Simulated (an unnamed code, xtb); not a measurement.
# Ranking isomers of C6H6FS+

5 gas-phase structures of C6H6FS+, from a drawn sample of its isomers (lower ones may exist). Each was relaxed with GFN2-xTB:

A. `Cc1[s+]cccc1F`, a singlet
B. `Cc1cccc(F)[s+]1`, a singlet
C. `Cc1c[s+]ccc1F`, a singlet
D. `Cc1c[s+]cc(F)c1`, a singlet
E. `FCc1cccc[s+]1`, a singlet

Estimate their order in r2SCAN-D4/def2-SVP//GFN2-xTB energy at these geometries, lowest first.

Calculated order at r2SCAN-D4/def2-SVP//GFN2-xTB: C (0.0), A (1.8), B (5.3), D (5.7), E (10.5) kcal/mol. Less than 1 kcal/mol parts B and D, so the order within that pair means little.

Energies above the lowest of each column, in kcal/mol; the last columns are at r2SCAN-D4/def2-SVP geometries:

```json
{"structure": "C", "GFN2-xTB": "0.0", "HF/STO-3G": "0.0", "r2SCAN-D4/def2-SVP//GFN2-xTB": "0.0", "r2SCAN-D4/def2-SVP": "0.0", "CCSD(T)/def2-SVP + ΔMP2/def2-TZVPP": "0.0"}
{"structure": "A", "GFN2-xTB": "1.2", "HF/STO-3G": "5.6", "r2SCAN-D4/def2-SVP//GFN2-xTB": "1.8", "r2SCAN-D4/def2-SVP": "1.8", "CCSD(T)/def2-SVP + ΔMP2/def2-TZVPP": "2.1"}
{"structure": "B", "GFN2-xTB": "3.2", "HF/STO-3G": "1.8", "r2SCAN-D4/def2-SVP//GFN2-xTB": "5.3", "r2SCAN-D4/def2-SVP": "5.2", "CCSD(T)/def2-SVP + ΔMP2/def2-TZVPP": "6.0"}
{"structure": "D", "GFN2-xTB": "2.3", "HF/STO-3G": "8.3", "r2SCAN-D4/def2-SVP//GFN2-xTB": "5.7", "r2SCAN-D4/def2-SVP": "5.5", "CCSD(T)/def2-SVP + ΔMP2/def2-TZVPP": "4.2"}
{"structure": "E", "GFN2-xTB": "7.5", "HF/STO-3G": "12.5", "r2SCAN-D4/def2-SVP//GFN2-xTB": "10.5", "r2SCAN-D4/def2-SVP": "10.2", "CCSD(T)/def2-SVP + ΔMP2/def2-TZVPP": "7.6"}
```

Every level run on C puts it lowest or level with the lowest. CCSD(T)/def2-SVP + ΔMP2/def2-TZVPP orders those it was run on as C (0.0), A (2.1), D (4.2), B (6.0), E (7.6) kcal/mol. Flexible structures stand in one conformer each, not always the lowest. ΔMP2 is the change of the MP2 energy from the smaller to the larger basis.

Over these structures GFN2-xTB departs from r2SCAN-D4/def2-SVP//GFN2-xTB by 1.2 kcal/mol on average once a common shift is removed. The r2SCAN-D4/def2-SVP//GFN2-xTB energy: about 2.3 s on a shared host (unnamed code, xtb 6.7.1).

Hardware used for the timed runs behind this: 4 threads of Arm Neoverse V1. The machines were shared with other jobs. The unnamed code was a development build.
